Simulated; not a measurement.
Consider the ligand exchange at a B–N bond: `CB(C)N` + HCl → `CB(C)Cl` + NH₃.

Calculated with an electronic-structure code (gas phase, PBE0-D4/def2-TZVP geometries, no zero-point term in ΔE). CCSD(T)/CBS is the MP2 limit (def2-TZVPP, def2-QZVPP) plus CCSD(T) − MP2 in def2-TZVPP, frozen cores. This one scheme is used for every species. Functionals use def2-TZVPP. One conformer a species, not always the lowest.

Task: Is it downhill or uphill in electronic energy at CCSD(T)/CBS, and by how much? (Estimate.)

Result: the program gave: Uphill: ΔE = +0.28 eV.

Task: What do these levels give: LDA (SPW92), PBE0-D4, r2SCAN0-D4, B2PLYP, CCSD/def2-SVP, HF/def2-TZVPP? (Best estimate.)

Result: Computed: LDA (SPW92) 0.38, PBE0-D4 0.28, r2SCAN0-D4 0.27, B2PLYP 0.30, CCSD/def2-SVP 0.38, HF/def2-TZVPP 0.27 eV.

Largest T1 diagnostic among the species: 0.010.

At CCSD(T), def2-SVP lies +0.10 eV from the extrapolated value and def2-TZVPP +0.03 eV. Leaving LDA and LC-ωPBE aside and taking each functional with its dispersion term where it has one, the values, not all of them listed here, spread over 0.12 eV, from B97M-V to CAM-B3LYP-D4. LDA lies +0.10 eV from PBE without D4.

Wall times of runs on species here (2 to 12 atoms): PBE0-D4/def2-TZVPP single point (4 runs), 0.2 to 3.1 s each; PBE0-D4/def2-TZVP vibrational analysis (4 runs), 1.5 s to 3.2 min each. They ran on 2 to 4 threads of AMD EPYC 7R13 or Arm Neoverse V1 (where recorded). Some hosts were shared with other jobs. The program was a development build.
